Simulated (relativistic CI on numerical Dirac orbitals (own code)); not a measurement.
Rg90+: q coefficients and field-shift factors

These numbers are calculated, not measured: Dirac-Coulomb-Breit CI, separate exchange-only KLI orbitals for each configuration, derivatives by finite differences, unscaled Slater integrals, QED left out (own radial code, finite nucleus).

Configurations in the expansion (outside the closed core [Ne]): 3s2 3p6 3d3, 3s2 3p5 3d4, 3s 3p6 3d4, 3p6 3d5, 3s2 3p6 3d2 4s, 3s2 3p6 3d2 4p, 3s2 3p6 3d2 4d, 3s2 3p5 3d3 4s. Levels of other configurations are missing.

With x = (α/α₀)² − 1 an excitation energy changes as ω = ω₀ + qx; K = 2q/ω₀ is the relative enhancement. Terms are leading LS components, so labels can repeat. The field-shift factor is F = δν/δ⟨r²⟩ for the transition from the lowest level.

Lowest level 3s2 3p6 3d3 2D_3/2.

```
              Level  ω₀ (cm⁻¹)   q (cm⁻¹)      K  F (GHz/fm²)
 3s2 3p6 3d3 4F_5/2    3813571  4.131e+06   2.17         1030
 3s2 3p6 3d3 4P_3/2    3895503  4.137e+06   2.12         1030
 3s2 3p6 3d3 2H_9/2    3909319  4.075e+06   2.09         1030
 3s2 3p6 3d3 2G_7/2    3937876  4.098e+06   2.08         1030
 3s2 3p6 3d3 4P_1/2    3967390  4.129e+06   2.08         1030
3s2 3p5 3d4 2P°_3/2    4079830     552700  0.271          834
 3s2 3p6 3d3 2D_5/2    4324200  4.163e+06   1.93         1050
 3s2 3p6 3d3 4F_7/2    7735307  8.263e+06   2.14         2060
 3s2 3p6 3d3 4F_9/2    7790159  8.237e+06   2.11         2060
3s2 3p5 3d4 4D°_5/2    7802266  4.665e+06    1.2         1850
 3s2 3p6 3d3 4P_3/2    7892378  8.291e+06    2.1         2060
3s2 3p6 3d3 2H_11/2    7895799  8.209e+06   2.08         2060
3s2 3p5 3d4 4P°_1/2    7904910  4.663e+06   1.18         1840
```

At this charge energies of transitions that change n are usually good to better than 1 %, and those within a shell (Δn = 0) to a few per cent.
